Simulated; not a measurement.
Results at the PBE0-D4/def2-TZVP geometry: LUMO energy (ωB97M-V/def2-TZVPP) 1.28 eV; HOMO–LUMO gap (ωB97M-V/def2-TZVPP) 11.21 eV; ideal-gas entropy at 298 K and 1 bar (rigid rotor, harmonic PBE0-D4/def2-TZVP) 296 J/(mol·K).

Task: Which molecule gave them?
A. `COBC=O`
B. `BO[CH2][AlH2]`
C. `C[CH]1[CH2][SbH]1`
D. `ClC1=C[SiH2]1`

Result: D. The others give `COBC=O`: 0.09, 9.43, 328; `C[CH]1[CH2][SbH]1`: 1.26, 9.30, 319; `BO[CH2][AlH2]`: -0.06, 9.93, 330.

Wall times of runs on species here: PBE0-D4/def2-TZVP vibrational analysis (4 runs), 88 s to 2.7 min each. They ran on 2 to 4 threads of various Arm Neoverse and Intel Xeon processors (where recorded). Some shared hosts; development build.
